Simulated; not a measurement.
The numbers below are computed, except where a source is named.
Species: Ni9+. Configuration: [Ar] 3d1.

Code: a radial shooting solver on a logarithmic mesh with Libxc functionals. Model: Dirac Kohn-Sham, PBEsol, spin-unpolarised, spherical densities, finite nucleus; open shells fill j = l - 1/2 first; Fermi nuclear charge, rms radius 3.7757 fm.

Energy parts (hartree):
total: -1490.23140
kinetic: 1515.21673
electron-nucleus: -3421.34136
Hartree: 470.78262
exchange-correlation: -54.88939

Orbitals (lengths in bohr, moments of r in powers of bohr; r(max) is where P^2 peaks):
orbital,occ.,eigenvalue (hartree),r(max),<r^4>,small-component weight
1s1/2,2,-309.7424,0.03542,0.00003997,1.02e-02
2s1/2,2,-44.55347,0.2048,0.008625,1.91e-03
2p1/2,2,-39.95666,0.1632,0.006259,1.89e-03
2p3/2,4,-39.31525,0.1658,0.006574,1.86e-03
3s1/2,2,-11.51524,0.6145,0.4241,5.09e-04
3p1/2,2,-10.06663,0.6066,0.4628,4.78e-04
3p3/2,4,-9.96140,0.6127,0.4794,4.72e-04
3d3/2,1,-7.62354,0.5380,0.5078,4.00e-04
3d5/2,0,-7.60668,0.5395,0.5125,3.98e-04

The highest occupied level is 3d3/2 at -207.45 eV. The electron density at the nucleus is 1.961e+04 e/bohr^3.

Run on one thread of a shared host, so times are rough (AMD EPYC 7R43 64-Core Processor): 0.06 s of CPU time, 0.06 s wall, 13 iterations on 2189 mesh points.
